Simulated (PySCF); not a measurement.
The dipole of HfCpI3 (`[I][Hf+]1234([I])([I])<-[cH]5[cH]->1[cH]->2[cH-]->3[cH]->45`) from its density and from atomic charges.

Coordinates (PBE0-D3(BJ)/def2-SVP, Å) and charges (e) from the PBE0/pcSseg-1 (def2-TZVP on Hf, def2-TZVP on I) density (PySCF):

| atom | x | y | z | Mulliken | ESP-fitted |
| --- | --- | --- | --- | --- | --- |
| Hf1 | 0.016 | 0.002 | -1.317 | +0.7500 | -0.0010 |
| C2 | -1.215 | -0.090 | 0.843 | -0.1172 | -0.2817 |
| C3 | -0.463 | 1.111 | 0.870 | -0.0972 | +0.0464 |
| C4 | 0.910 | 0.766 | 0.878 | -0.1089 | -0.2030 |
| C5 | 1.006 | -0.651 | 0.873 | -0.1040 | -0.1318 |
| C6 | -0.306 | -1.178 | 0.858 | -0.0982 | -0.0040 |
| H7 | -2.302 | -0.163 | 0.807 | +0.1313 | +0.2120 |
| H8 | -0.868 | 2.122 | 0.870 | +0.1334 | +0.1212 |
| H9 | 1.746 | 1.464 | 0.873 | +0.1331 | +0.1903 |
| H10 | 1.931 | -1.226 | 0.868 | +0.1337 | +0.1711 |
| H11 | -0.572 | -2.234 | 0.845 | +0.1337 | +0.1363 |
| I12 | 2.532 | 0.004 | -2.357 | -0.2939 | -0.0853 |
| I13 | -1.202 | 2.171 | -2.429 | -0.2987 | -0.0856 |
| I14 | -1.232 | -2.143 | -2.439 | -0.2970 | -0.0849 |

Task: Form Σ q r in debye for every column and set it beside the full dipole.

Result: The full density gives (-0.05, -0.03, 3.87) D, 3.87 D in size; dipole vectors point from the negative to the positive end.

```json
{"scheme": "Mulliken", "μx": "0.01", "μy": "-0.07", "μz": "6.09", "size (D)": "6.09", "share of the full size (%)": "158", "angle to the full dipole (°)": "1"}
{"scheme": "ESP-fitted", "μx": "-0.06", "μy": "-0.03", "μz": "3.99", "size (D)": "3.99", "share of the full size (%)": "103", "angle to the full dipole (°)": "0"}
```

Task: Which set comes closest?

Result: Length of the difference vector: ESP-fitted 0.12 D, Mulliken 2.23 D. Closest: ESP-fitted. ESP charges are fitted to the potential around the molecule, whose slowest-falling term is the dipole's. 

Task: With the origin at the mean of the coordinates, (-0.001, -0.003, 0.003) Å, which are the largest single terms, by size, of the ESP-fitted dipole along the direction of the full one?

Result: C2 -1.16, I13 +1.00, I14 +0.98, I12 +0.98, H7 +0.85 D; all 14 atoms together +3.99 D. The single terms depend on the origin, their sum doesn't.

Task: Give the size of the full dipole in other units.

Result: 3.87 D = 1.521 au = 0.805 e·Å = 12.89 × 10⁻³⁰ C·m.

Isolated species at its PBE0-D3(BJ)/def2-SVP geometry, gas phase. Atoms past krypton carry effective core potentials; spin–orbit coupling is left out.

Timing: the PySCF run behind this (14 atoms in its input) needed 2.8 min on one thread of Arm Neoverse V1, with a peak memory of 1.6 GiB. The host was shared, so the time is rough.
